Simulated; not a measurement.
Species: neutral curium. Configuration: [Rn] 5f7 6d1 7s2 (the NIST ground configuration). Method: scalar-relativistic Kohn-Sham, PBE, spin-unpolarised, spherical densities, point nucleus; computed with a radial shooting solver on a logarithmic mesh with Libxc functionals.

Unscreened Slater integrals over Kohn-Sham orbitals (hartree).

| integral | value |
|---|---|
| F0(6d,6d) | 0.28612 |
| F2(6d,6d) | 0.14177 |
| F4(6d,6d) | 0.091199 |
| F0(6d,7s) | 0.25402 |
| G2(6d,7s) | 0.10468 |
| F0(6d,5f) | 0.37248 |
| F2(6d,5f) | 0.10701 |
| F4(6d,5f) | 0.054576 |
| G1(6d,5f) | 0.061504 |
| G3(6d,5f) | 0.044430 |
| G5(6d,5f) | 0.033001 |
| F0(6d,6p) | 0.35792 |
| F2(6d,6p) | 0.15002 |
| G1(6d,6p) | 0.15291 |
| G3(6d,6p) | 0.094614 |
| F0(7s,7s) | 0.23601 |
| F0(7s,5f) | 0.30059 |
| G3(7s,5f) | 0.016447 |
| F0(7s,6p) | 0.29253 |
| G1(7s,6p) | 0.027333 |
| F0(5f,5f) | 0.74555 |
| F2(5f,5f) | 0.36587 |
| F4(5f,5f) | 0.23743 |
| F6(5f,5f) | 0.17380 |
| F0(5f,6p) | 0.60079 |
| F2(5f,6p) | 0.26674 |
| G2(5f,6p) | 0.17971 |
| G4(5f,6p) | 0.13155 |
| F0(6p,6p) | 0.53556 |
| F2(6p,6p) | 0.29197 |

Derived for the open shells (J is the average intra-shell exchange parameter used in DFT+U). 5f: F4/F2 = 0.649, F6/F2 = 0.475, J = (286 F2 + 195 F4 + 250 F6)/6435 = 0.03021 hartree. 6d: Racah B = F2/49 - 5 F4/441 = 0.001859 hartree, C = 35 F4/441 = 0.007238 hartree, C/B = 3.89, F4/F2 = 0.643, J = (F2 + F4)/14 = 0.01664 hartree.

Time and hardware: the run behind this took 2.6 s of wall time on one thread (processor not recorded).
